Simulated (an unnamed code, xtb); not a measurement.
One start relaxed at several levels (xtb for GFN2-xTB, else the unnamed code in def2-TZVP with def2 ECPs; the unnamed code runs restricted): tetraantimony (intended: SMILES [Sb]12[Sb]3[Sb]1[Sb]23), every atom displaced at random, sigma 0.10 A.

```xyz
4

Sb    -0.0074     0.8167    -1.2682
Sb     0.8599    -1.3227    -0.1608
Sb     0.6136     1.0410     1.0725
Sb    -1.4661    -0.5350     0.3563
```
Charge 0, spin multiplicity 1.

Bonds are judged by distance (1.2 times the sum of covalent radii, 1.32 for bridging hydrogen, 1.5 where pieces are held stiffly; atoms across a flat four-ring of two O, N, S or halogen bridges, and doubly bridged s-block atoms, are not joined).

```tsv
level	first stationary point	lowering from it (kcal/mol)	final structure	point group	Sb–Sb bonds (Å)	lowest mode (cm⁻¹)	rough cost (core-s, shared machine)
GFN2-xTB	minimum	0.0	same bonds	Td	2.783	130	-
PBE	minimum	0.0	same bonds	Td	2.846	134	80
PBE0	minimum	0.0	same bonds	Td	(withheld)	(withheld)	300
```

Q: Estimate the withheld PBE0 entries.

A: 
- PBE0, Sb–Sb bonds (Å): 2.812
- PBE0, lowest mode (cm⁻¹): 142
